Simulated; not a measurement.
Ba V, 52 electrons, occupied as [Kr] 4d10 5s2 5p4.

All-electron calculation, Dirac Kohn-Sham, PBEsol, spin-unpolarised, spherical densities, finite nucleus; open shells fill j = l - 1/2 first; Fermi nuclear charge, rms radius 4.8378 fm. Program: a radial shooting solver on a logarithmic mesh with Libxc functionals.

Energy parts (Ry):
| part | energy |
|---|---|
| total | -16264.3505 |
| kinetic | 17360.3771 |
| electron-nucleus | -39410.7548 |
| Hartree | 6173.5152 |
| exchange-correlation | -387.4880 |

Orbitals (lengths in bohr, moments of r in powers of bohr):
orbital  occ.  eigenvalue (Ry)      <r^2>   <1/r>
1s1/2       2        -2737.757  0.0008890   60.68
2s1/2       2        -435.0808    0.01416   14.25
2p1/2       2        -410.0807    0.01041   14.23
2p3/2       4        -382.0429    0.01168   12.99
3s1/2       2        -94.14141    0.09742   5.118
3p1/2       2        -83.64024    0.09218   5.031
3p3/2       4        -78.22096    0.09993   4.722
3d3/2       4        -59.77290    0.08264   4.584
3d5/2       6        -58.61709    0.08485   4.505
4s1/2       2        -20.78603     0.5122   2.105
4p1/2       2        -16.96580     0.5516   2.000
4p3/2       4        -15.83035     0.5952   1.900
4d3/2       4         -9.58215     0.7279   1.676
4d5/2       6         -9.38840     0.7458   1.651
5s1/2       2         -5.15467      2.770  0.8430
5p1/2       2         -4.08733      3.372  0.7577
5p3/2       2         -3.90325      3.616  0.7267
4f5/2       0         -2.61542      1.806   1.094
4f7/2       0         -2.59873      1.831   1.086
6s1/2       0         -2.01577      11.88  0.4005

The highest occupied level is 5p3/2 at -53.106 eV. Summed over all electrons, <r^2> = 33.13 bohr^2, which gives a Langevin (diamagnetic) susceptibility term of -26.2 x 10^-6 cm^3/mol. The electron density at the nucleus is 3.223e+05 e/bohr^3.

Run on one thread of a shared host, so times are rough (Arm Neoverse N1): 0.18 s of CPU time, 0.18 s wall, 14 iterations on 2228 mesh points.
